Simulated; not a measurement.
Values are calculated unless marked as measured or tabulated.
Kinetic energies: the exact non-interacting value of the Kohn-Sham orbitals and orbital-free approximations, as 100 (|E| - |E exact|)/|E exact|, negative where the magnitude is too small. Species: Cu [Ar] 3d10 4s1; Tb4+ [Xe] 4f7; Ca2+ [Ar]; Og [Rn] 5f14 6d10 7s2 7p6; He+ 1s1. Level of theory: non-relativistic Kohn-Sham, PBE, spin-polarised, spherical densities, point nucleus (a radial shooting solver on a logarithmic mesh with Libxc functionals). Every spin shell is full or empty, so the densities are truly spherical. Functionals are evaluated on that one density, not self-consistently.

| functional | Cu | Tb4+ | Ca2+ | Og | He+ |
|---|---|---|---|---|---|
| exact (hartree) | 1639.11 | 11223.3 | 676.033 | 46322.7 | 1.98786 |
| Thomas-Fermi | -6.45 | -4.97 | -6.93 | -4.08 | -8.61 |
| TF + vW/5 | +3.53 | +2.66 | +4.41 | +2.13 | +11.39 |
| APBEK | -0.05 | +0.03 | +0.21 | +0.04 | +1.89 |
| Perdew 92 | -0.89 | -0.72 | -0.62 | -0.62 | +2.52 |
| Thakkar | -0.57 | -0.73 | -0.19 | -0.89 | +2.24 |
| LKT | +23.64 | +17.28 | +28.01 | +13.75 | +62.22 |
| PG1 | +18.73 | +13.51 | +22.52 | +10.68 | +54.85 |
| Ernzerhof | -0.51 | -0.49 | -0.09 | -0.46 | +6.30 |

Timing: 5 timed runs behind this needed 0.05 to 0.34 s of wall time each (median 0.17 s), on one thread (processor not recorded).
